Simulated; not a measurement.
`C[N](C)[Hf]([F])([SeH])[N](C)C`, one more setting.

```yaml
crystal:
  periodic: [false, false, false]
  atoms:
    - {symbol: C, position_ang: [0.657018, -1.400396, -2.839892]}
    - {symbol: N, position_ang: [0.659474, -0.991014, -1.253128]}
    - {symbol: C, position_ang: [1.162865, -2.162764, -0.259754]}
    - {symbol: Hf, position_ang: [-0.392433, 0.721858, -0.635277]}
    - {symbol: F, position_ang: [-0.031812, 2.306620, -2.078534]}
    - {symbol: Se, position_ang: [-3.024647, -0.062616, -0.908904]}
    - {symbol: N, position_ang: [-0.111816, 1.008636, 1.189105]}
    - {symbol: C, position_ang: [-0.861392, 0.121456, 2.157641]}
    - {symbol: C, position_ang: [0.288358, 2.221734, 1.518746]}
    - {symbol: H, position_ang: [1.770078, -1.539700, -2.836556]}
    - {symbol: H, position_ang: [-0.026844, -0.672668, -3.131018]}
    - {symbol: H, position_ang: [-0.124175, -2.714049, -2.944948]}
    - {symbol: H, position_ang: [2.263319, -1.863839, -0.621721]}
    - {symbol: H, position_ang: [1.235512, -1.747444, 0.580815]}
    - {symbol: H, position_ang: [0.868929, -3.093672, -0.386353]}
    - {symbol: H, position_ang: [-3.537846, 1.284003, -0.965727]}
    - {symbol: H, position_ang: [0.146883, -0.064673, 2.768166]}
    - {symbol: H, position_ang: [-1.303917, -0.583506, 1.949110]}
    - {symbol: H, position_ang: [-1.762845, 0.797499, 2.837487]}
    - {symbol: H, position_ang: [1.319259, 2.217814, 2.449474]}
    - {symbol: H, position_ang: [-0.530786, 2.895035, 2.199456]}
    - {symbol: H, position_ang: [0.583512, 3.060902, 0.722086]}
basis:
  gaussian: {orbitals: def2-SVP, fitting: {mean_field: cc-pVTZ-jkfit}}
total_charge: 1
magnetization: {spin_polarized: true, initial_magnetization: 1}
hamiltonian: {xc: {name: B3LYP}, dispersion: d3bj}
```

```sh
$ dft run in.yaml --threads 4 --pin off --events-out ev --progress --plain --max-ram 66560MiB --backend cpu
```

It prints (some lines left out):

```
Functional definition: B3LYP
  name "B3LYP"
  cite "Stephens, Devlin, Chabalowski & Frisch, J. Phys. Chem. 98, 11623 (1994) doi:10.1021/j100096a001"
  cite "Becke, Phys. Rev. A 38, 3098 (1988) doi:10.1103/PhysRevA.38.3098"
  cite "Lee, Yang & Parr, Phys. Rev. B 37, 785 (1988) doi:10.1103/PhysRevB.37.785"
  cite "Vosko, Wilk & Nusair, Can. J. Phys. 58, 1200 (1980) doi:10.1139/p80-159"
  parameter a0 = 0.2
  parameter ax = 0.72
  parameter ac = 0.81
  exchange = (1 - a0 - ax)*slater_x + ax*b88_x + a0*exact_x
  correlation = (1 - ac)*vwn_rpa_c + ac*lyp_c
Error: <dir> the basis set cc-pVTZ-JKFIT has no functions for Hf
```

Hardware: 4 threads of a server CPU on a shared host. Wall time 0.21 s, peak host memory 0.09 GiB.
